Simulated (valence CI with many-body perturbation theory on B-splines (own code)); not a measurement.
Fm XXXVIII: one-electron terms

Calculated by valence CI with perturbative core correlation (CI+MBPT): three valence electrons over a frozen Dirac-Fock core [Kr] 4d10 4f14, radial functions for each j: 11 s, 11 p, 10 d, 8 f, 5 g, 2 h, with the one-electron correlation potential Σ1 (screened to all orders), the two-electron term Σ2, the three-electron term Σ3, Breit, model QED; selected single and double excitations, second order for the rest, scaled by the run's own slope (own B-spline code, finite nucleus).

The last digits are not significant, and no measured levels were compared; by estimate large intervals hold to a few tenths of a per cent, small ones and those within an open d or f shell to about a per cent. The list stops below the first excitations out of the core.

These are the spectroscopic orbitals of the CI (the correlating ones are not listed), shaped by the core and the other valence electrons. h is the expectation value of the core's Dirac-Fock operator, without the valence repulsion; Σ1 is computed up to l = 3 at one energy for each symmetry, that of its lowest orbital but kept below the first core excitation, so for empty shells it is not the orbital's own correlation shift; Breit and QED include the response of the core.

```
Orbital  h (hartree)  Σ1 (cm⁻¹)  Breit (cm⁻¹)  QED (cm⁻¹)  ⟨r⟩ (bohr)
  5s1/2      -58.723     -26655         13569       10647      0.5263
  6s1/2      -35.978      -9250          6212        4922      0.8575
  7s1/2        -24.4      -4485          3324        2688       1.267
  8s1/2      -17.653      -2574          2020        1639       1.754
  9s1/2      -13.369      -1629          1321        1074       2.320
 10s1/2      -10.476      -1101           912         742       2.965
  5p1/2      -55.558     -26809         20654        1623      0.5342
  6p1/2      -34.377      -9363          9493         751      0.8772
  7p1/2      -23.483      -4637          5142         419       1.295
  8p1/2       -17.08      -2690          3160         258       1.792
  9p1/2      -12.987      -1715          2083         171       2.367
 10p1/2      -10.209      -1165          1446         119       3.021
  5p3/2      -50.762     -20183          9558        1930      0.5875
  6p3/2       -32.06      -7698          4589         932      0.9425
  7p3/2      -22.171      -3958          2998         530       1.374
  8p3/2      -16.263      -2345          1869         331       1.883
  9p3/2      -12.443      -1516          1245         221       2.472
 10p3/2       -9.829      -1041           871         155       3.139
  5d3/2      -45.886     -17991          7544        -394      0.6047
  6d3/2       -29.54      -7352          3761        -191      0.9780
  7d3/2      -20.699      -3925          2182        -109       1.427
  8d3/2      -15.328      -2380          1383       -68.5       1.954
  9d3/2      -11.813      -1562           932       -45.9       2.560
  5d5/2      -45.004     -16616          4933        11.1      0.6181
  6d5/2      -29.094      -6897          2446         9.7      0.9941
  7d5/2      -20.439      -3702          1453         7.0       1.446
  8d5/2      -15.163      -2252           919         5.0       1.976
  9d5/2      -11.701      -1481           619         3.6       2.586
  5f5/2      -39.071     -14392          2392        -395      0.6390
  6f5/2      -26.063      -6413          1306        -208       1.038
  7f5/2      -18.666      -3547           784        -124       1.513
  8f5/2      -14.034      -2197           509       -80.0       2.067
  5f7/2      -38.835     -13851          1104        -230      0.6440
  6f7/2      -25.937      -6157           571        -121       1.044
  7f7/2      -18.591      -3400           339       -71.7       1.520
  8f7/2      -13.984      -2104           216       -46.1       2.075
  5g7/2      -33.369                      518       -85.0      0.6488
  6g7/2      -23.224                      288       -64.6       1.068
  7g7/2      -17.011                      163       -44.1       1.565
  5g9/2      -33.341                    -49.5       -44.1      0.6501
  6g9/2      -23.199                    -64.5       -37.2       1.070
  7g9/2      -16.993                    -50.8       -25.9       1.568
  6h9/2       -22.27                                            1.012
 6h11/2      -22.261                                            1.012
```

Among the shells of the start configuration 5s2 5p1, Σ1 is largest in size for 5p1/2, where it is 0.22 % of h.

Lowest root of each symmetry, sizes in configuration state functions:

```
  J  Parity  Roots  Reference  Variational  Second order  Change by selected CI (cm⁻¹)  Change by second order (cm⁻¹)
1/2    even      3         75         4140          8946                         -2222                             -1
3/2    even      4        124         7251         15841                         -1165                             -1
5/2    even      2        138         6577         21647                         -1637                             -4
1/2     odd      2         70         3677          9402                         -2305                             -1
3/2     odd      2        118         5098         14216                         -2090                             -2
```

Time and hardware: the calculation behind this took 1.7 min on one thread of Arm Neoverse V1. The host was shared, so the time is rough.
